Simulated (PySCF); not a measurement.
OSe, triplet, at a GFN2-xTB geometry; PBE0/cc-pVDZ, IEF-PCM(toluene) in PySCF.

Input for PySCF:
```python
from pyscf import gto, scf, dft, solvent

mol = gto.Mole()
mol.atom = '''
    O    -0.000000   -0.000000   -1.298509
    Se    0.000000    0.000000    0.305532
'''
mol.basis = 'cc-pvdz'
mol.charge = 0
mol.spin = 2
mol.verbose = 4
mol.build()

mf = dft.UKS(mol)
mf.xc = 'pbe0'
mf = mf.PCM()
mf.with_solvent.method = 'IEF-PCM'
mf.with_solvent.eps = 2.3741
mf.kernel()
```

Output, abridged:

```
PySCF version 2.14.0

[INPUT] verbose = 4
[INPUT] num. atoms = 2
[INPUT] num. electrons = 42
[INPUT] charge = 0
[INPUT] spin (= nelec alpha-beta = 2S) = 2
[INPUT] symmetry False subgroup None
[INPUT] Mole.unit = angstrom
[INPUT] Symbol           X                Y                Z      unit          X                Y                Z       unit  Magmom
[INPUT]  1 O      0.000000000000   0.000000000000  -1.298509000000 AA    0.000000000000   0.000000000000  -2.453826380283 Bohr   0.0
[INPUT]  2 Se     0.000000000000   0.000000000000   0.305532000000 AA    0.000000000000   0.000000000000   0.577371802291 Bohr   0.0

nuclear repulsion = 89.7334927038897
number of shells = 11
number of NR pGTOs = 103
number of NR cGTOs = 41
basis = cc-pvdz
ecp = {}

******** <class 'pyscf.solvent._attach_solvent.PCMUKS'> ********
method = PCMUKS
initial guess = minao
damping factor = 0
level_shift factor = 0
DIIS = <class 'pyscf.scf.diis.CDIIS'>
diis_start_cycle = 1
diis_space = 8
diis_damp = 0
SCF conv_tol = 1e-09
SCF conv_tol_grad = None
SCF max_cycles = 50
direct_scf = True
direct_scf_tol = 1e-13
number electrons alpha = 22  beta = 20
XC library pyscf.dft.libxc version 7.1.2
    S. Lehtola, C. Steigemann, M. J. T. Oliveira, and M. A. L. Marques,  SoftwareX 7, 1–5 (2018)
XC functionals = pbe0
    C. Adamo and V. Barone,  J. Chem. Phys. 110, 6158 (1999)
    M. Ernzerhof and G. E. Scuseria,  J. Chem. Phys. 110, 5029 (1999)
radial grids:
    Treutler-Ahlrichs [JCP 102, 346 (1995); DOI:10.1063/1.469408] (M4) radial grids

becke partition: Becke, JCP 88, 2547 (1988); DOI:10.1063/1.454033
pruning grids: <function nwchem_prune>
grids dens level: 3
symmetrized grids: False
atomic radii adjust function: <function treutler_atomic_radii_adjust>
small_rho_cutoff = 0
******** <class 'pyscf.solvent.pcm.PCM'> (In testing) ********

WARN: PCM is an experimental feature. It is still in testing.
Features and APIs may be changed in the future.

lebedev_order = 29 (302 grids per sphere)
eps = 2.3741
frozen = False
Set gradient conv threshold to 3.16228e-05
tot grids = 34512
PCM E_diel = -0.000112948168390309
Solvent Energy = -0.000112948168390309
init E= -2475.6305678477

PCM E_diel = -0.015016870716308
Solvent Energy = -0.015016870716308
cycle= 1 E= -2476.18766757328  delta_E= -0.557  |g|= 0.548  |ddm|= 1.22
PCM E_diel = -0.0288767802878769
Solvent Energy = -0.0288767802878769
cycle= 2 E= -2475.48377293412  delta_E= 0.704  |g|= 1.32  |ddm|= 1.16
PCM E_diel = -0.00266012999095815
Solvent Energy = -0.00266012999095815
cycle= 3 E= -2476.3229474825  delta_E= -0.839  |g|= 0.0367  |ddm|= 0.868
PCM E_diel = -0.00157897656693395
Solvent Energy = -0.00157897656693395
cycle= 4 E= -2476.32368260119  delta_E= -0.000735  |g|= 0.035  |ddm|= 0.0622
PCM E_diel = -0.00180097475677931
Solvent Energy = -0.00180097475677931
cycle= 5 E= -2476.32421118349  delta_E= -0.000529  |g|= 0.0144  |ddm|= 0.02
PCM E_diel = -0.00189890169902781
Solvent Energy = -0.00189890169902781
cycle= 6 E= -2476.32430956278  delta_E= -9.84e-05  |g|= 0.00281  |ddm|= 0.0121
PCM E_diel = -0.00191148546849384
Solvent Energy = -0.00191148546849384
cycle= 7 E= -2476.32431358803  delta_E= -4.03e-06  |g|= 0.000352  |ddm|= 0.00278
PCM E_diel = -0.00191223822932804
Solvent Energy = -0.00191223822932804
cycle= 8 E= -2476.32431368993  delta_E= -1.02e-07  |g|= 5.78e-05  |ddm|= 0.000568
PCM E_diel = -0.00191245019248477
Solvent Energy = -0.00191245019248477
cycle= 9 E= -2476.32431369636  delta_E= -6.43e-09  |g|= 2.13e-05  |ddm|= 0.000162
PCM E_diel = -0.0019122551249258
Solvent Energy = -0.0019122551249258
cycle= 10 E= -2476.32431369682  delta_E= -4.61e-10  |g|= 5.61e-06  |ddm|= 3.94e-05
PCM E_diel = -0.00191210394414757
Solvent Energy = -0.00191210394414757
Extra cycle  E= -2476.32431369679  delta_E= 3.27e-11  |g|= 1.06e-05  |ddm|= 9.93e-06
converged SCF energy = -2476.32431369679  <S^2> = 2.0067354  2S+1 = 3.0044869
```
